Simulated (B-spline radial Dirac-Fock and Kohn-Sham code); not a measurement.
# Cm⁷⁺: L2-M23M23 lines in intermediate coupling

System: the Cm⁷⁺ ion, [Xe] 4f14 5d10 5f5 6s2 6p4.

The run's input, task.json:

```json
{"items": [{
  "Z": 96,
  "q": 7,
  "cfg": [[1, 0, 2], [2, 0, 2], [2, 1, 6], [3, 0, 2], [3, 1, 6], [3, 2, 10], [4, 0, 2], [4, 1, 6], [4, 2, 10], [4, 3, 14], [5, 0, 2], [5, 1, 6], [5, 2, 10], [5, 3, 5], [6, 0, 2], [6, 1, 4]],
  "A": 247,
  "rrms": 5.8153,
  "do": ["binding", "quiet", "double"]
}]}
```

Run with: `python xray_run.py task.json out`

Method: Dirac-Fock energy differences between relaxed states, corrected for Breit and QED terms. Computed with a radial atomic solver. The two-hole levels come from diagonalising the Coulomb interaction among the jj configurations; intensities are independent-particle Coulomb rates. Kinetic energies are from the vacuum level. The model has no electron correlation. Open outer shells are spectators and are not coupled to the holes.

| kinetic energy (eV) | J | leading jj holes (weight) | leading LS term (weight) |
| --- | --- | --- | --- |
| 11531.3 | 0 | M2M2 (1.00) | ³P0 (0.66) |
| 12645.8 | 2 | M2M3 (1.00) | ¹D2 (0.67) |
| 12658.7 | 1 | M2M3 (1.00) | ³P1 (1.00) |
| 13733.3 | 0 | M3M3 (1.00) | ¹S0 (0.66) |
| 13759.3 | 2 | M3M3 (1.00) | ³P2 (0.67) |

The intensity is shared as follows: 12645.8 eV 47.7 %, 11531.3 eV 29.2 %, 12658.7 eV 22.1 %, 13733.3 eV 0.6 %, 13759.3 eV 0.4 %.

The strongest line, by its leading LS label ¹D2, lies at 12645.8 eV. The mean weight of the leading component is 1.00 in jj and 0.73 in LS coupling, so jj labels describe these levels better.

Run: 94 s of CPU time on 1 thread of Neoverse-N1 (shared host), peak memory 0.62 GiB.
